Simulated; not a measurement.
Values are calculated unless marked as measured or tabulated.
Pa3+, 88 electrons, occupied as [Xe] 4f14 5d10 5f2 6s1.5 6p6 7p0.5 (fractional occupations, a model configuration).

Code: a radial shooting solver on a logarithmic mesh with Libxc functionals. Model: Dirac Kohn-Sham, OLYP, spin-unpolarised, spherical densities, finite nucleus; open shells fill j = l - 1/2 first; Fermi nuclear charge, rms radius 5.6995 fm.

Energy parts (eV):
| part | energy |
|---|---|
| total | -742680.91 |
| kinetic | 903026.11 |
| electron-nucleus | -1908353.57 |
| Hartree | 275632.68 |
| exchange-correlation | -12986.13 |

Orbitals (lengths in bohr, moments of r in powers of bohr; r(90%) holds 90 % of the orbital's charge):
orbital  occ.  eigenvalue (eV)   <1/r>      <r^2>  r(90%)       <r^4>  small-component weight
1s1/2       2        -112645.3   120.1  0.0002704  0.0257   2.081e-07                1.24e-01
2s1/2       2        -20982.61   30.30   0.003988  0.0909  0.00002838                2.92e-02
2p1/2       2        -20246.94   30.28   0.002752  0.0788  0.00001625                2.93e-02
2p3/2       4        -16622.91   22.50   0.003917  0.0922  0.00003015                2.49e-02
3s1/2       2        -5297.307   11.04    0.02578   0.221    0.001010                1.00e-02
3p1/2       2        -4958.621   10.96    0.02317   0.213   0.0008567                9.97e-03
3p3/2       4        -4125.863   8.904    0.02930   0.238    0.001344                8.67e-03
3d3/2       4        -3580.505   8.809    0.02201   0.213   0.0008531                8.56e-03
3d5/2       6        -3410.304   8.389    0.02365   0.220   0.0009713                8.23e-03
4s1/2       2        -1358.858   4.733     0.1199   0.467     0.02063                3.61e-03
4p1/2       2        -1205.974   4.626     0.1197   0.470     0.02104                3.52e-03
4p3/2       4        -989.8587   3.918     0.1475   0.521     0.03178                3.01e-03
4d3/2       4        -743.8011   3.738     0.1474   0.530     0.03360                2.81e-03
4d5/2       6        -703.8653   3.591     0.1563   0.546     0.03769                2.68e-03
4f5/2       6        -380.4278   3.320     0.1514   0.558     0.04121                2.34e-03
4f7/2       8        -370.1162   3.264     0.1558   0.566     0.04360                2.29e-03
5s1/2       2        -319.0462   2.091     0.5207   0.964      0.3807                1.15e-03
5p1/2       2        -260.0835   1.980     0.5676    1.01      0.4606                1.05e-03
5p3/2       4        -209.6678   1.719     0.7004    1.12      0.7022                8.84e-04
5d3/2       4        -122.9949   1.495     0.8981    1.30       1.221                6.95e-04
5d5/2       6        -115.5328   1.441     0.9560    1.34       1.386                6.58e-04
6s1/2     1.5         -70.3648  0.8892      2.488    2.11       8.759                2.83e-04
6p1/2       2         -53.1026  0.7946      3.059    2.36       13.52                2.31e-04
6p3/2       4         -44.3176  0.6950      3.842    2.64       21.34                1.85e-04
5f5/2       2         -27.4264  0.9233      2.442    2.26       11.62                2.91e-04
5f7/2       0         -26.6259  0.9031      2.551    2.31       12.71                2.80e-04
7p1/2     0.5         -17.9020  0.3308      16.35    5.42       373.2                4.91e-05
7p3/2       0         -16.2857  0.2994      19.64    5.92       532.2                4.18e-05

The highest occupied level is 7p1/2 at -17.902 eV. The configuration is held as typed, so some empty levels lie below it. The density falls to 0.001 e/bohr^3 at r = 4.09 bohr. Summed over all electrons, <r^2> = 57.81 bohr^2, which gives a Langevin (diamagnetic) susceptibility term of -45.8 x 10^-6 cm^3/mol.

The calculation behind this took 0.26 s on one thread (processor not recorded).
